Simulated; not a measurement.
The nuclear charge of neutral francium is varied continuously with 87 electrons held in [Rn] 7s1. Method: Dirac Kohn-Sham, PBEsol, spin-unpolarised, spherical densities, finite nucleus; Fermi nuclear charge, rms radius 5.6951 fm; computed with a radial shooting solver on a logarithmic mesh with Libxc functionals. By the Hellmann-Feynman theorem dE/dZ = E(electron-nucleus)/Z, the electronic potential at the nucleus (averaged over a nucleus of fixed radius).

Z	E (hartree)	E(electron-nucleus)/Z (hartree)	HOMO	e(HOMO) (eV)	<r> HOMO (bohr)
86.75	-24134.3139	-709.724	7s1/2	-1.096	6.116
87	-24312.1751	-713.167	7s1/2	-2.172	5.493
87.25	-24490.8980	-716.617	7s1/2	-3.391	5.069
87.5	-24670.4845	-720.076	7s1/2	-4.728	4.750
87.75	-24850.9369	-723.545	7s1/2	-6.168	4.496
88	-25032.2577	-727.023	7s1/2	-7.700	4.286

The central difference of E at Z = 87 is -713.168 hartree, to compare with the third column; the second derivative is -13.8 hartree.

Run times: 6 timed runs behind this needed 0.23 to 0.24 s of wall time each (median 0.24 s), on one thread (processor not recorded).
